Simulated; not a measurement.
Program: an electronic-structure code. Geometries: PBE0-D4/def2-TZVP. ΔE: electronic, gas phase. CBS: MP2 limit from def2 TZ/QZ plus the TZ coupled-cluster correction, frozen cores. DFT in def2-TZVPP. B3LYP here is the variant with VWN-RPA as its local correlation; programs differ in this. Elements past krypton have def2 core potentials. For Ge, Sb outer-core shells are correlated without core-valence functions, which leaves a few kJ/mol of doubt a bond. Scalar relativity is left out up to krypton. One conformer a species, not always the lowest.

Reaction (redistribution): `C#[C][GeH2][SbH2]` + `C#C[SiH2]CC` → `C#[C][GeH2][C]#C` + `CC[SiH2][SbH2]`

Task: Is it downhill or uphill in electronic energy at CCSD(T)/CBS, and by how much? (Best estimate.)

Result: Computed: Uphill: ΔE = +0.42 eV.

Task: What do these levels give: r2SCAN-D4, PBE0-D4, r2SCAN, B3LYP, SCS-MP2/def2-QZVPP, HF/CBS(def2)? (Best estimate.)

Result: the program gave: r2SCAN-D4 0.48, PBE0-D4 0.44, r2SCAN 0.48, B3LYP 0.52, SCS-MP2/def2-QZVPP 0.42, HF/CBS(def2) 0.46 eV.

Largest T1 diagnostic among the species: 0.013.

In def2-TZVPP, CCSD(T) changes the Hartree–Fock value by −0.08 eV (the triples alone add −0.01 eV) and MP2 changes it by −0.06 eV.

Wall-clock times of runs on species here (9 to 13 atoms): PBE0-D4/def2-TZVPP single point (4 runs), 2 to 3.1 s each; CCSD(T)/def2-TZVPP single point (4 runs), 91 s to 3.2 min each. They ran on 4 threads of various AMD EPYC, Arm Neoverse and Intel Xeon processors. The hosts were shared with other jobs. The program was a development build.
